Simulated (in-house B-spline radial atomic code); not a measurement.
Pa¹⁰⁺: [Xe] 4f14 5d10 6s2 6p1

Computed with a radial B-spline atomic code at the basis-set limit: Dirac-Kohn-Sham LC-wPBE, spherical fractional occupations, exact exchange averaged over the configuration, Fermi nucleus of rms radius 5.69952 fm.

Z_r = [3n² - l(l+1)]/(2<r>); Z_e = n√(-2ε); the last column is Slater's effective charge. Values are occupation-weighted means over j. An effective charge above Z reflects the relativistic contraction of the inner shells.

| shell | electrons | ε (eV) | <r> (bohr) | Z_r | Z_e | Slater |
| --- | --- | --- | --- | --- | --- | --- |
| 1s | 2 | -112780 | 0.01388 | 108.06 | 91.04 | 90.70 |
| 2s | 2 | -21096 | 0.0575 | 104.34 | 78.75 | 86.85 |
| 2p | 6 | -17941 | 0.05333 | 93.75 | 72.63 | 86.85 |
| 3s | 2 | -5414.6 | 0.1496 | 90.22 | 59.85 | 79.75 |
| 3p | 6 | -4520 | 0.1527 | 81.85 | 54.68 | 79.75 |
| 3d | 10 | -3593.9 | 0.1402 | 74.87 | 48.76 | 69.85 |
| 4s | 2 | -1477.9 | 0.3257 | 73.69 | 41.69 | 63.25 |
| 4p | 6 | -1180.6 | 0.3482 | 66.05 | 37.26 | 63.25 |
| 4d | 10 | -838.11 | 0.3641 | 57.68 | 31.39 | 51.85 |
| 4f | 14 | -492.68 | 0.3621 | 49.71 | 24.07 | 40.45 |
| 5s | 2 | -436.18 | 0.6804 | 55.11 | 28.31 | 33.35 |
| 5p | 6 | -342.91 | 0.7583 | 48.13 | 25.10 | 33.35 |
| 5d | 10 | -232.56 | 0.8834 | 39.05 | 20.67 | 19.85 |
| 6s | 2 | -172.26 | 1.37 | 39.41 | 21.35 | 15.00 |
| 6p | 1 | -143.28 | 1.549 | 34.21 | 19.47 | 15.00 |

The least bound orbital is 6p3/2 at -139 eV, and it is also the most diffuse (<r> = 1.592 bohr).

Spin-orbit splittings of the orbital energies (j = l + 1/2 above j = l - 1/2 when positive): 2p 3625 eV, 3p 832.7 eV, 3d 170 eV, 4p 216 eV, 4d 39.88 eV, 4f 10.3 eV, 5p 50.95 eV, 5d 7.815 eV, 6p 12.93 eV.

For the 1s electron the small component carries 12.4 % of the norm, the zero-frequency Breit interaction raises the level by 491.9 eV, self-energy by 335.3 eV, and vacuum polarisation lowers it by 82.32 eV.

The calculation behind this needed 13 s of wall time on one thread (processor not recorded).
